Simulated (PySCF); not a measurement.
## Adding and removing an electron: AtCl

r²SCAN; At def2-SVP with ECP60, Cl def2-SVP; scalar-relativistic core potentials (PySCF 2.14). Neutral (UKS): singlet (closed shell), Re = 2.474 Å, ωe = 345 cm⁻¹, De = 2.17 eV, HOMO -6.64 eV, LUMO -4.63 eV.

AtCl⁺ (UKS): doublet (π ↑), Re = 2.395 Å, ωe = 385 cm⁻¹. The energies at the minima are -722.61929 hartree for AtCl and -722.25803 for AtCl⁺.

(1) Work out the adiabatic ionisation energy, without and with harmonic zero-point energies (1 hartree = 27.2114 eV, 1 eV = 8065.5 cm⁻¹), and the change of the bond length.

Spin–orbit coupling is left out, which matters for elements this heavy, above all for dissociation energies. States were picked by a PBE0 search and need not be the measured ground states.

## Answers

(1) At r²SCAN: 0.36126 hartree = 9.830 eV between the minima; the zero-point term (385.0 − 345.0)/2 cm⁻¹ = +0.002 eV makes it 9.833 eV. Re changes by -7.9 pm against the neutral. Minus the HOMO energy is 6.64 eV, -3.19 eV from the value between the minima; self-interaction puts the Kohn–Sham level too high, less so with exact exchange. The electron leaves a π orbital, and the shorter bond of the ion fits an antibonding orbital, or a change in how ionic the bond is.
